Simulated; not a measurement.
C₂H₆BNOS, SMILES `CB(O)C(=N)S`. The species carries charge 0 and has multiplicity 1. The geometry is a stationary point of PBE0-D4/def2-TZVP. It is one conformer, not always the lowest.

```xyz
12

C    -0.340    1.423    0.223
B    -0.063   -0.101    0.453
O    -0.164   -0.686    1.671
C     0.367   -1.137   -0.684
N     0.601   -2.366   -0.463
S     0.546   -0.610   -2.363
H    -0.615    1.962    1.133
H    -1.148    1.565   -0.502
H     0.540    1.918   -0.202
H    -0.420   -0.083    2.373
H     0.469   -2.562    0.530
H     0.225    0.677   -2.168
```

**Question.** What is the dipole moment at r2SCAN/def2-TZVPP? (An estimate is asked.)

**Answer.** The calculation gave: 4.87 D, with components (-1.32, 3.77, 2.79) D in this frame, pointing from negative to positive charge.

**Question.** And with PBE, B3LYP, ωB97M-V? (An estimate is asked.)

**Answer.** Computed: PBE 4.73 D, B3LYP 4.84 D, ωB97M-V 4.91 D.

**Question.** Give the Mulliken charges with r2SCAN, PBE, B3LYP in def2-TZVPP. (Best estimate.)

**Answer.** Computed: 
```json
{"atom": "C1", "r2SCAN": "-0.25", "PBE": "-0.35", "B3LYP": "-0.34"}
{"atom": "B2", "r2SCAN": "0.19", "PBE": "0.12", "B3LYP": "0.15"}
{"atom": "O3", "r2SCAN": "-0.29", "PBE": "-0.22", "B3LYP": "-0.26"}
{"atom": "C4", "r2SCAN": "0.05", "PBE": "0.01", "B3LYP": "0.02"}
{"atom": "N5", "r2SCAN": "-0.29", "PBE": "-0.22", "B3LYP": "-0.24"}
{"atom": "S6", "r2SCAN": "-0.09", "PBE": "-0.10", "B3LYP": "-0.08"}
{"atom": "H7", "r2SCAN": "0.03", "PBE": "0.07", "B3LYP": "0.07"}
{"atom": "H8", "r2SCAN": "0.08", "PBE": "0.12", "B3LYP": "0.11"}
{"atom": "H9", "r2SCAN": "0.08", "PBE": "0.12", "B3LYP": "0.11"}
{"atom": "H10", "r2SCAN": "0.21", "PBE": "0.19", "B3LYP": "0.19"}
{"atom": "H11", "r2SCAN": "0.17", "PBE": "0.17", "B3LYP": "0.16"}
{"atom": "H12", "r2SCAN": "0.10", "PBE": "0.11", "B3LYP": "0.10"}
```

B3LYP here is the variant with VWN-RPA as its local correlation; programs differ in this.

Wall-clock times of runs on this molecule (12 atoms): PBE0-D4/def2-TZVPP single point, 9.5 s; wB97M-V/def2-TZVPP single point, 10 s; B97M-V/def2-TZVPP single point, 16 s; PBE0-D4/def2-TZVP relaxation, 28 s; PBE0-D4/def2-TZVP vibrational analysis, 3 min. They ran on 4 threads of AMD EPYC 7R43. The hosts were shared, and the program was a development build.
